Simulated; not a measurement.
Isolated molecules relaxed with PBE0-D4/def2-TZVP; ΔE leaves out vibrations. CCSD(T)/CBS is the MP2 limit (def2-TZVPP, def2-QZVPP) plus CCSD(T) − MP2 in def2-TZVPP, frozen cores. For Br, Ge outer-core shells are correlated without core-valence functions, which leaves a few kJ/mol of doubt a bond. Scalar relativity is left out up to krypton. Each species was taken in one conformer, which may not be the lowest.

`S=C[CH2][GeH3]` + `C=CBr` → `C=[C]([GeH3])Br` + `CC=S`  (formal exchange of groups at a Ge–C bond)

| species | CCSD/def2-TZVPP energy (Eh) |
| --- | --- |
| `S=C[CH2][GeH3]` | -2552.94695 |
| `C=CBr` | -2650.52337 |
| `C=[C]([GeH3])Br` | -4727.31641 |
| `CC=S` | -476.15405 |

Problem. Work out ΔE.

Solution. ΔE = (-4727.31641) + (-476.15405) − (-2552.94695) − (-2650.52337) = -0.00014 Eh = 0.00 eV. CCSD(T)/CBS gives 0.00 eV.

Largest T1 diagnostic among the species: 0.016.

Wall times of runs on species here: CCSD(T)/def2-TZVPP single point (4 runs), 10 s to 3.7 min each. They ran on 4 threads of various Arm Neoverse processors. Shared hosts; development build.
